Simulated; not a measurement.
Ionisation of neutral nobelium, [Rn] 5f14 7s2, to [Rn] 5f14 7s1 as the strength of local exchange is varied. Calculated with a radial shooting solver on a logarithmic mesh with Libxc functionals: Dirac Kohn-Sham, Slater X-alpha exchange (alpha = 2/3 is LDA exchange), no correlation, spin-unpolarised, spherical densities, finite nucleus; Fermi nuclear charge, rms radius 5.9 fm (estimated from 0.836 A^(1/3) + 0.57 fm).

alpha,E(No) (hartree),exchange (hartree),IE (eV),-e of the level emptied (eV),<r> of it (bohr)
0.667,-36731.1982,-554.5255,6.242,3.476 (7s1/2),3.818
0.702,-36760.3088,-584.1237,6.431,3.646 (7s1/2),3.780
0.759,-36807.7706,-632.4322,6.746,3.933 (7s1/2),3.720
0.784,-36828.6081,-653.6613,6.887,4.061 (7s1/2),3.694
0.885,-36912.9205,-739.6829,7.471,4.599 (7s1/2),3.594
0.924,-36945.5321,-773.0088,7.703,4.815 (7s1/2),3.557
0.985,-36996.6017,-825.2562,8.073,5.160 (7s1/2),3.501

NIST Atomic Spectra Database: 6.626 eV (measured). The Delta-SCF value meets it near alpha = 0.74. Spin polarisation and multiplet splitting are left out, so open shells lie too high by an amount that depends on their filling.

Beside tabulated values, note that spin-unpolarised runs miss the spin-polarisation part of the exchange energy of open shells.

Timing: 14 timed runs behind this needed 0.2 to 0.24 s of wall time each (median 0.22 s), on one thread (processor not recorded).
